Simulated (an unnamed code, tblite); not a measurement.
Spin states of Pt(nbd)Cl2 (C7H8Cl2Pt), formally d⁸, each relaxed with PBE-D4/def2-SVP in the unnamed code. Electronic energies in the gas phase.

In the def2 sets Pt takes a core potential; there is no spin–orbit coupling. The xTB rows come from tblite. Correlated methods freeze 17 core orbitals; core or outer-core shells of Pt are correlated, in sets that lack core-valence functions. The rows differ in basis, and correlated rows in double-zeta sets carry the largest basis error.

Singlet geometry (C2v within 0.1 Å):

```tsv
atom	x (Å)	y (Å)	z (Å)
Pt1	0.533	1.427	-0.897
C2	1.243	0.052	0.610
C3	0.149	0.788	1.130
C4	-1.116	-0.050	0.819
C5	-0.557	-1.490	0.936
C6	0.638	-1.229	-0.015
C7	-0.083	-0.614	-1.240
C8	-1.178	0.122	-0.719
H9	2.307	0.204	0.843
H10	0.198	1.621	1.845
H11	-2.029	0.214	1.378
H12	-0.241	-1.749	1.968
H13	-1.257	-2.260	0.551
H14	1.343	-2.052	-0.224
H15	0.063	-0.923	-2.284
H16	-2.046	0.495	-1.282
Cl17	0.079	2.250	-3.017
Cl18	1.954	3.192	-0.402
```

Triplet geometry (Cs within 0.1 Å):

Cartesian coordinates in Å:
```
Pt -0.2116 -1.1908 -1.7047
C 0.4651 1.2919 -0.6619
C -0.8715 1.1790 -0.4171
C -1.0264 0.3368 0.8535
C 0.2320 0.8106 1.6405
C 1.1919 0.5241 0.4472
C 0.8439 -0.9667 0.2003
C -0.5505 -1.0845 0.4557
H 0.9487 1.7758 -1.5209
H -1.6981 1.5523 -1.0361
H -2.0081 0.3813 1.3559
H 0.1938 1.8818 1.9256
H 0.4481 0.1896 2.5338
H 2.2665 0.7423 0.5730
H 1.5874 -1.7738 0.2775
H -1.0778 -1.9989 0.7656
Cl -0.0672 -3.5385 -1.9963
Cl -0.6663 -0.1121 -3.6917
```

Only these spin states were relaxed. The triplet has other bonds than the singlet, so the gap mixes isomer and spin.

Second-order perturbation terms are unreliable where d shells bring near-degenerate states, and here MP2/def2-SVP lies more than 0.4 eV from the median of the functionals without such a term.

```json
{"level": "GFN1-xTB", "triplet − singlet (kJ/mol)": "203.3", "lowest of these": "singlet", "remarks": "–"}
{"level": "GFN2-xTB", "triplet − singlet (kJ/mol)": "152.2", "lowest of these": "singlet", "remarks": "–"}
{"level": "HF/def2-SVP", "triplet − singlet (kJ/mol)": "149.9", "lowest of these": "singlet", "remarks": "test for broken spin undecided (singlet)"}
{"level": "PBE-D4/def2-TZVP", "triplet − singlet (kJ/mol)": "212.5", "lowest of these": "singlet", "remarks": "–"}
{"level": "r2SCAN-D4/def2-TZVP", "triplet − singlet (kJ/mol)": "217.9", "lowest of these": "singlet", "remarks": "–"}
{"level": "ωB97X-V/def2-TZVP", "triplet − singlet (kJ/mol)": "237.3", "lowest of these": "singlet", "remarks": "–"}
{"level": "B2PLYP/def2-TZVP", "triplet − singlet (kJ/mol)": "236.1", "lowest of these": "singlet", "remarks": "test for broken spin undecided (singlet)"}
{"level": "MP2/def2-SVP", "triplet − singlet (kJ/mol)": "325.2", "lowest of these": "singlet", "remarks": "test for broken spin undecided (singlet)"}
```

```json
{"state": "singlet", "donor atoms": "6", "mean metal–ligand distance (Å)": "2.213", "range (Å)": "2.16–2.32", "Mulliken spin on the metal (PBE0)": "0"}
{"state": "triplet", "donor atoms": "4", "mean metal–ligand distance (Å)": "2.264", "range (Å)": "2.19–2.37", "Mulliken spin on the metal (PBE0)": "1.05"}
```

⟨S²⟩ at PBE0-D4/def2-TZVP: singlet 0.00 (pure 0.00), triplet 2.01 (pure 2.00).

The xTB methods have no spin-polarisation term.

Run times (inputs of 18 atoms; wall time, on Intel Xeon 6975P-C): PBE-D4/def2-TZVP single point in the unnamed code (2 runs), 7.5 to 11 s each on 4 threads; MP2/def2-SVP single point in the unnamed code (2 runs), 4.5 to 14 s each on 4 threads; r2SCAN-D4/def2-TZVP single point in the unnamed code (2 runs), 11 to 22 s each on 4 threads; PBE-D4/def2-SVP relaxation in the unnamed code (2 runs), 14 to 70 s each on 4 threads; wB97X-V/def2-TZVP single point in the unnamed code (2 runs), 21 s to 2.8 min each on 4 threads. The times give a sense of scale, and aren't a controlled comparison. The hosts were shared, so the times are rough. The unnamed code was a development build.
